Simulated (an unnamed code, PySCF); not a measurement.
**A set of related gas-phase steps**

Each structure stands at its B3LYP-D3(BJ)/def2-TZVP stationary point, reached from a drawn start.

(1), BFGeH6O (SMILES B[O][GeH3].F) (charge 0, multiplicity 1):
```xyz
10

O      0.39730     0.03827    -0.08422
Ge    -1.38919    -0.14601     0.28084
H     -1.56775    -1.62112     0.64405
H     -2.09920     0.23985    -1.01790
H     -1.68928     0.80661     1.44353
B      1.27898     0.84857     0.54243
H      0.91550     1.54866     1.44385
H      2.41016     0.83335     0.16346
H      0.83963    -0.96522    -1.35143
F      0.90376    -1.58284    -2.06480
```

(2), BFGeH6O (SMILES BO.[F][GeH3]) (charge 0, multiplicity 1):
```xyz
10

Ge    -1.0424    -0.9522    -1.0880
H     -1.2401    -2.0289    -2.1647
H     -1.1060     0.4700    -1.6480
H     -1.9483    -1.1722     0.1283
F      0.6097    -1.1946    -0.5195
B      1.2491     1.0350     0.7646
H      1.3991     1.5648    -0.2916
H      2.1507     0.5406     1.3722
O     -0.0013     1.0844     1.2944
H     -0.0704     0.6532     2.1526
```

(3), BFGeH6O (SMILES B[O][GeH3].F) (charge 0, multiplicity 1):
```xyz
10

O      0.40467     0.04470    -0.02336
Ge    -1.41265    -0.17200     0.07224
H     -1.61544    -1.45531     0.87953
H     -1.87146    -0.30149    -1.38118
H     -1.95683     1.07841     0.77203
B      1.12642     1.09360     0.42999
H      0.57711     2.01535     0.96233
H      2.30924     1.05805     0.27791
H      1.11054    -1.27579    -0.77618
F      1.32839    -2.08561    -1.21342
```

(4), BFGeH6O (SMILES BF.[OH][GeH3]) (charge 0, multiplicity 1):
```xyz
10

B     -1.4652    -0.7996     1.0854
H     -1.2877    -1.9767     1.1140
H     -2.3342    -0.2564     0.4801
F     -0.6661    -0.0402     1.8345
Ge     1.0790     0.2366    -1.0723
H      1.2575     0.6509    -2.5355
H     -0.1357    -0.7173    -0.9195
H      2.3300    -0.4589    -0.5036
O      0.7439     1.7590    -0.1982
H      0.4785     1.6026     0.7149
```

```tsv
step	quantity	PBE/def2-TZVPPD (kJ/mol)	r2SCAN/def2-TZVPPD (kJ/mol)	B3LYP-D3(BJ)/def2-TZVPPD (kJ/mol)	PBE0/def2-TZVPPD (kJ/mol)	wB97M-V/def2-TZVPPD (kJ/mol)	CCSD(T)/aug-cc-pVTZ (kJ/mol)
(1) → (2)	reaction energy	-7.9	-13.8	-8.9	-8.3	-13.1	-11.5
(3) → (4)	reaction energy	30.0	25.0	29.6	29.1	27.2	27.3
(2) → (4)	reaction energy	37.9	38.8	38.5	37.5	40.2	38.8
```

(1) and (3) are the same hydrogen-bonded complex in two orientations, so (3) → (4) is, to rounding, the sum of the other two steps and not an independent one. Right side less left side. No zero-point or thermal terms; no spin–orbit coupling. One arrangement of each flexible species, with no search for the lowest. No counterpoise correction.

Correlated levels freeze the cores. In cc and def2 sets filled d and f shells under p-block atoms count as core.

The values were computed with the unnamed code with Gaussian orbitals; PySCF for the D3/D4 terms. No computed number here is a measurement.

At CCSD(T)/aug-cc-pVTZ the steps run from -11.5 ((1) → (2)) to 38.8 kJ/mol ((2) → (4)); 1 of 3 are downhill as written. PBE/def2-TZVPPD, r2SCAN/def2-TZVPPD, B3LYP-D3(BJ)/def2-TZVPPD, PBE0/def2-TZVPPD, wB97M-V/def2-TZVPPD give the same order. Counted from CCSD(T)/aug-cc-pVTZ, which is the highest level that all steps share and no exact value, the absolute differences over these 3 steps have mean and median 2.4 and 2.7 (PBE/def2-TZVPPD), 1.5 and 2.3 (r2SCAN/def2-TZVPPD), 1.7 and 2.3 (B3LYP-D3(BJ)/def2-TZVPPD), 2.1 and 1.9 (PBE0/def2-TZVPPD), 1.0 and 1.4 (wB97M-V/def2-TZVPPD) kJ/mol; wB97M-V/def2-TZVPPD lies nearest by the mean. PBE/def2-TZVPPD is furthest off for (1) → (2), by 3.6 kJ/mol.

The steps were written down ahead of the runs, not picked by their results: 3 of 4 stand here; the others lost a bond on relaxing, fell into one structure, hold a state or a curvature that isn't settled, rest on doubtful references, or lack a level.
